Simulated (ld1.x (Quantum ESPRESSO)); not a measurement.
Logarithmic derivatives: Be, ultrasoft

```json
{
 "Element": "beryllium",
 "Generator": "ld1.x (Quantum ESPRESSO) 7.5",
 "Type": "ultrasoft",
 "Functional": "PBEsol",
 "Relativity": "scalar-relativistic",
 "Frozen core": "[He]",
 "Valence charge": "2",
 "Reference configuration": "2s1.5 2p0.5",
 "Partial waves": "2s (bound): rcut 1.45, rcutus 1.95 bohr; 2s channel at 3.15 Ry: rcut 1.45, rcutus 1.95 bohr; 2p (bound): rcut 4.15, rcutus 4.40 bohr; 2p channel at 0.25 Ry: rcut 4.15, rcutus 4.40 bohr; 3d channel at 0.4 Ry: rcut 3.90, rcutus 4.80 bohr; 3d channel at 2.7 Ry: rcut 3.90, rcutus 4.80 bohr",
 "Local potential": "all-electron potential smoothed inside 2.20 bohr (lloc = -1)",
 "Core correction": "none",
 "Augmentation charge": "built from norm-conserving waves at rcut, not smoothed further"
}
```

The phase is arctan(r·u′/u) with u = r·R(r), unwrapped; energies in Ry, scanned from -2 to 5 Ry. A pole is an energy at which the radial function vanishes at the test radius. The pseudo phase is shifted by a multiple of π to meet the all-electron one at the reference energy, and phase errors are pseudo minus all-electron; the curves can meet again beyond the range given. Levels narrower than the energy grid can be missing from the lists of poles.

```csv
channel,radius (bohr),reference energy (Ry),"poles, all-electron","poles, pseudo",unbroken range about the reference energy with phases within 0.05 rad,phase error 1 Ry above the reference energy (rad)
s,5.18,-0.43,"-0.38, 0.99, 3.17","-0.38, 0.98, 3.17",below 4.5,-0.001
p,5.18,-0.17,"-0.08, 1.09, 3.04","-0.07, 0.14, 3.62",-0.2 to 0.1,-0.722
d,5.18,0.40,"0.72, 2.32, 4.73","0.73, 3.26",below 1.1,+0.891
```

The ghost test of this file was not conclusive. Its overlap operator is not positive definite in a basis up to 400 Ry (lowest eigenvalue p -2.47), so the file is unfit for use: the generalised eigenproblem breaks down once the basis is large enough, and its test numbers describe a broken file.

Phases in the s channel:

| E (Ry) | all-electron | pseudo |
| --- | --- | --- |
| -2.00 | 1.428 | 1.428 |
| -1.52 | 1.404 | 1.404 |
| -1.04 | 1.358 | 1.358 |
| -0.56 | 1.128 | 1.128 |
| -0.08 | -1.926 | -1.926 |
| 0.40 | -4.085 | -4.087 |
| 0.88 | -4.675 | -4.675 |
| 1.36 | -4.829 | -4.829 |
| 1.84 | -5.329 | -5.338 |
| 2.32 | -7.628 | -7.629 |
| 2.80 | -7.800 | -7.800 |
| 3.28 | -7.868 | -7.868 |
| 3.76 | -7.934 | -7.933 |
| 4.24 | -8.097 | -8.091 |
| 4.72 | -10.462 | -10.419 |

Time and hardware: the run behind this took 1.8 s (wall time) on one thread (processor not recorded).
